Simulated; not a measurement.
Reactions of `[CH3][Sb]([OH])[GaH2]`.

Program: an electronic-structure code. Geometries: PBE0-D4/def2-TZVP. ΔE: electronic, gas phase. CBS: MP2 limit from def2 TZ/QZ plus the TZ coupled-cluster correction, frozen cores. This one scheme is used for every species. Functionals use def2-TZVPP. B3LYP here is the variant with VWN-RPA as its local correlation; programs differ in this. def2 core potentials past Kr. For Ga, In, Sb, Sn outer-core shells are correlated without core-valence functions, which leaves a few kJ/mol of doubt a bond. Scalar relativity is left out up to krypton. One conformer a species, not always the lowest.

```
                                                                                           reaction  B3LYP-D4 (kJ/mol)  PBE0-D4 (kJ/mol)  ωB97M-V (kJ/mol)  HF/CBS(def2) (kJ/mol)
                                 `[CH3][Sb]([OH])[GaH2]` + `C=N` → `C=[N][GaH2]` + `[CH3][SbH][OH]`                 20                25                19                     12
                         `[CH3][Sb]([OH])[GaH2]` + `O[SiH3]` → `[SiH3][O][GaH2]` + `[CH3][SbH][OH]`                -34               -26               -38                    -58
                             `[CH3][Sb]([OH])[GaH2]` + `B1CN1` → `[GaH2][N]1BC1` + `[CH3][SbH][OH]`                -16               -10               -19                    -37
                                `[CH3][Sb]([OH])[GaH2]` + CH₃NH₂ → `C[NH][GaH2]` + `[CH3][SbH][OH]`                 -3                 1                -7                    -10
              `[CH3][Sb]([OH])[GaH2]` + `O[SiH2][SiH3]` → `[CH3][SbH][OH]` + `O[SiH]([SiH3])[GaH2]`                 37                32                35                     39
`[CH3][Sb]([OH])[GaH2]` + `[CH3][In]([NH2])[OH]` → `[CH3][In]([OH])[GaH2]` + `[CH3][Sb]([NH2])[OH]`                -14               -13               -16                    -17
                  `[CH3][Sb]([OH])[GaH2]` + `[NH2][SnH3]` → `[GaH2][SnH3]` + `[CH3][Sb]([NH2])[OH]`                -25               -27               -30                    -30
                             `[CH3][Sb]([OH])[GaH2]` + `N=CO` → `O/C=[N]/[GaH2]` + `[CH3][SbH][OH]`                 13                19                11                      1
                                    `[CH3][Sb]([OH])[GaH2]` + H₂S → `[SH][GaH2]` + `[CH3][SbH][OH]`                -50               -52               -56                    -67
```

**Question.** Give the CCSD(T)/CBS values in the same order. (Best estimate.)

**Answer.** The program gave: 20, -36, -21, -10, 36, -13, -30, 11, -55 kJ/mol.

Largest T1 diagnostic: 0.017, for `C=[N][GaH2]`.

Wall times of runs on species here (3 to 11 atoms): PBE0-D4/def2-TZVPP single point (21 runs), 0.25 to 5 s each on 2 to 4 threads; B3LYP-D4/def2-TZVPP single point (21 runs), 0.25 to 8 s each on 2 to 4 threads; B97M-V/def2-TZVPP single point (21 runs), 0.55 to 14 s each on 2 to 4 threads; PBE0-D4/def2-TZVP relaxation (21 runs), 0.6 to 93 s each on 2 to 4 threads, plus one NVIDIA H100 GPU for one of the runs; CCSD(T)/def2-TZVPP single point (21 runs), 0.3 s to 4.4 min each on 2 to 4 threads, plus one NVIDIA H100 GPU for 2 of the runs; PBE0-D4/def2-TZVP vibrational analysis (21 runs), 2.9 s to 3.1 min each on 2 to 4 threads, plus one NVIDIA H100 GPU for one of the runs. They ran on various AMD EPYC, Arm Neoverse and Intel Xeon processors (where recorded). Some hosts and some GPUs were shared, so the times are rough. The program was a development build.
